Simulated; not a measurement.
Results of a calculation; reference values are marked as such.
All-electron atom: neutral actinium in [Rn] 6d1 7s1 7p1 (not the ground configuration).

Level of theory: scalar-relativistic Kohn-Sham, PBE, spin-polarised, spherical densities, finite nucleus; open shells are filled with parallel spins first (spin-orbit coupling, left out, can overturn this in heavy ions); Fermi nuclear charge, rms radius 5.6697 fm (a radial shooting solver on a logarithmic mesh with Libxc functionals).

Energy parts (hartree):
total: -25691.3992
kinetic: 29790.4167
electron-nucleus: -64668.3851
Hartree: 9631.1903
exchange-correlation: -444.6211

Orbitals (lengths in bohr, moments of r in powers of bohr; <r^-3> diverges for s and p1/2; r(max) is where P^2 peaks; r(90%) holds 90 % of the orbital's charge):
1s up: occ. 1; eigenvalue (hartree) -3931.836; r(90%) 0.0264; <1/r> 115.7; r(max) 0.008618
1s down: occ. 1; eigenvalue (hartree) -3931.836; r(90%) 0.0264; <1/r> 115.7; r(max) 0.008618
2s up: occ. 1; eigenvalue (hartree) -725.9736; r(90%) 0.0939; <1/r> 27.25; r(max) 0.05080
2s down: occ. 1; eigenvalue (hartree) -725.9730; r(90%) 0.0939; <1/r> 27.25; r(max) 0.05080
2p up: occ. 3; eigenvalue (hartree) -610.0316; r(90%) 0.0909; <1/r> 23.16; r(max) 0.04303; <r^-3> 41300
2p down: occ. 3; eigenvalue (hartree) -610.0311; r(90%) 0.0909; <1/r> 23.16; r(max) 0.04303; <r^-3> 41300
3s up: occ. 1; eigenvalue (hartree) -181.0780; r(90%) 0.228; <1/r> 10.07; r(max) 0.1435
3s down: occ. 1; eigenvalue (hartree) -181.0777; r(90%) 0.228; <1/r> 10.07; r(max) 0.1435
3p up: occ. 3; eigenvalue (hartree) -148.5881; r(90%) 0.238; <1/r> 8.909; r(max) 0.1455; <r^-3> 9889
3p down: occ. 3; eigenvalue (hartree) -148.5877; r(90%) 0.238; <1/r> 8.909; r(max) 0.1455; <r^-3> 9889
3d up: occ. 5; eigenvalue (hartree) -118.8595; r(90%) 0.223; <1/r> 8.297; r(max) 0.1188; <r^-3> 1131
3d down: occ. 5; eigenvalue (hartree) -118.8590; r(90%) 0.223; <1/r> 8.297; r(max) 0.1188; <r^-3> 1131
4s up: occ. 1; eigenvalue (hartree) -45.02242; r(90%) 0.483; <1/r> 4.380; r(max) 0.3204
4s down: occ. 1; eigenvalue (hartree) -45.02179; r(90%) 0.483; <1/r> 4.380; r(max) 0.3204
4p up: occ. 3; eigenvalue (hartree) -34.38950; r(90%) 0.524; <1/r> 3.884; r(max) 0.3409; <r^-3> 2550
4p down: occ. 3; eigenvalue (hartree) -34.38886; r(90%) 0.524; <1/r> 3.884; r(max) 0.3409; <r^-3> 2550
4d up: occ. 5; eigenvalue (hartree) -23.16820; r(90%) 0.559; <1/r> 3.507; r(max) 0.3445; <r^-3> 263.8
4d down: occ. 5; eigenvalue (hartree) -23.16746; r(90%) 0.559; <1/r> 3.507; r(max) 0.3445; <r^-3> 263.8
4f up: occ. 7; eigenvalue (hartree) -11.09612; r(90%) 0.590; <1/r> 3.154; r(max) 0.3020; <r^-3> 57.68
4f down: occ. 7; eigenvalue (hartree) -11.09532; r(90%) 0.590; <1/r> 3.154; r(max) 0.3020; <r^-3> 57.68
5s up: occ. 1; eigenvalue (hartree) -9.68735; r(90%) 1.01; <1/r> 1.942; r(max) 0.6742
5s down: occ. 1; eigenvalue (hartree) -9.68538; r(90%) 1.01; <1/r> 1.942; r(max) 0.6742
5p up: occ. 3; eigenvalue (hartree) -6.47906; r(90%) 1.15; <1/r> 1.679; r(max) 0.7486; <r^-3> 570.8
5p down: occ. 3; eigenvalue (hartree) -6.47707; r(90%) 1.15; <1/r> 1.679; r(max) 0.7486; <r^-3> 570.8
5d up: occ. 5; eigenvalue (hartree) -2.98749; r(90%) 1.40; <1/r> 1.371; r(max) 0.8568; <r^-3> 46.52
5d down: occ. 5; eigenvalue (hartree) -2.98508; r(90%) 1.40; <1/r> 1.372; r(max) 0.8567; <r^-3> 46.55
6s up: occ. 1; eigenvalue (hartree) -1.53466; r(90%) 2.28; <1/r> 0.8168; r(max) 1.464
6s down: occ. 1; eigenvalue (hartree) -1.52519; r(90%) 2.27; <1/r> 0.8199; r(max) 1.462
6p up: occ. 3; eigenvalue (hartree) -0.78758; r(90%) 2.86; <1/r> 0.6500; r(max) 1.752; <r^-3> 87.84
6p down: occ. 3; eigenvalue (hartree) -0.76995; r(90%) 2.83; <1/r> 0.6563; r(max) 1.745; <r^-3> 89.93
6d up: occ. 1; eigenvalue (hartree) -0.12911; r(90%) 5.29; <1/r> 0.3757; r(max) 2.632; <r^-3> 3.036
6d down: occ. 0; eigenvalue (hartree) -0.08868; r(90%) 4.92; <1/r> 0.3956; r(max) 2.556; <r^-3> 3.464
7s up: occ. 1; eigenvalue (hartree) -0.18709; r(90%) 6.07; <1/r> 0.2969; r(max) 3.716
7p up: occ. 1; eigenvalue (hartree) -0.07444; r(90%) 8.53; <1/r> 0.2140; r(max) 4.963; <r^-3> 8.153

The highest occupied level is 7p up at -2.026 eV. The configuration is held as typed, so some empty levels lie below it. The density falls to 0.001 e/bohr^3 at r = 5.68 bohr. The electron density at the nucleus is 5.31e+06 e/bohr^3 (large components only). Summed over all electrons, <r^2> = 125.2 bohr^2, which gives a Langevin (diamagnetic) susceptibility term of -99.2 x 10^-6 cm^3/mol. Spin moment in Bohr magnetons: 3. The spin density at the nucleus is 109.0 e/bohr^3 (1s 0.3, 2s -0.1, 3s 0.1, 4s 0.2, 5s -0.1, 6s -8.6, 7s 117.2).

Time and hardware: the run behind this took 0.43 s of wall time on one thread (processor not recorded).
